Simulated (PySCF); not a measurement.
C2H6F2Si. Atoms are numbered in the order given.

```xyz
11

C      1.5689     0.0000     0.9624
Si     0.0000     0.0000    -0.0273
C     -1.5689     0.0000     0.9624
F      0.0000     1.2954    -1.0107
F      0.0000    -1.2954    -1.0107
H      1.6255    -0.8919     1.6068
H      2.4486     0.0000     0.2997
H      1.6255     0.8919     1.6068
H     -2.4486     0.0000     0.2997
H     -1.6255    -0.8919     1.6068
H     -1.6255     0.8919     1.6068
```
Charge 0, spin multiplicity 1.

Geometry: B3LYP-D3(BJ)/def2-SVP.

Computed with PySCF with PBE0/def2-TZVP.

ESP charges are fitted to the potential on shells at 1.4 to 2.0 van der Waals radii. Atomic charges (e):

```json
[
 {"atom": "C1", "meta-Löwdin": "-0.65", "Mulliken": "-0.52", "IAO": "-0.79", "ESP fit": "-0.87", "Löwdin": "-0.43"},
 {"atom": "Si2", "meta-Löwdin": "1.45", "Mulliken": "0.81", "IAO": "1.63", "ESP fit": "1.16", "Löwdin": "0.03"},
 {"atom": "C3", "meta-Löwdin": "-0.65", "Mulliken": "-0.52", "IAO": "-0.79", "ESP fit": "-0.87", "Löwdin": "-0.43"},
 {"atom": "F4", "meta-Löwdin": "-0.51", "Mulliken": "-0.33", "IAO": "-0.54", "ESP fit": "-0.36", "Löwdin": "0.00"},
 {"atom": "F5", "meta-Löwdin": "-0.51", "Mulliken": "-0.33", "IAO": "-0.54", "ESP fit": "-0.36", "Löwdin": "0.00"},
 {"atom": "H6", "meta-Löwdin": "0.14", "Mulliken": "0.14", "IAO": "0.17", "ESP fit": "0.22", "Löwdin": "0.14"},
 {"atom": "H7", "meta-Löwdin": "0.15", "Mulliken": "0.15", "IAO": "0.17", "ESP fit": "0.22", "Löwdin": "0.14"},
 {"atom": "H8", "meta-Löwdin": "0.14", "Mulliken": "0.14", "IAO": "0.17", "ESP fit": "0.22", "Löwdin": "0.14"},
 {"atom": "H9", "meta-Löwdin": "0.15", "Mulliken": "0.15", "IAO": "0.17", "ESP fit": "0.22", "Löwdin": "0.14"},
 {"atom": "H10", "meta-Löwdin": "0.14", "Mulliken": "0.14", "IAO": "0.17", "ESP fit": "0.22", "Löwdin": "0.14"},
 {"atom": "H11", "meta-Löwdin": "0.14", "Mulliken": "0.14", "IAO": "0.17", "ESP fit": "0.22", "Löwdin": "0.14"}
]
```

Computed Mayer and Wiberg (Löwdin basis) orders of the bonds:
```csv
bond,Mayer,Wiberg
C1–Si2,1.03,1.20
Si2–C3,1.03,1.20
Si2–F4,1.08,1.65
Si2–F5,1.08,1.65
C1–H6,0.94,0.89
C1–H7,0.95,0.89
C1–H8,0.94,0.89
C3–H9,0.95,0.89
C3–H10,0.94,0.89
C3–H11,0.94,0.89
```
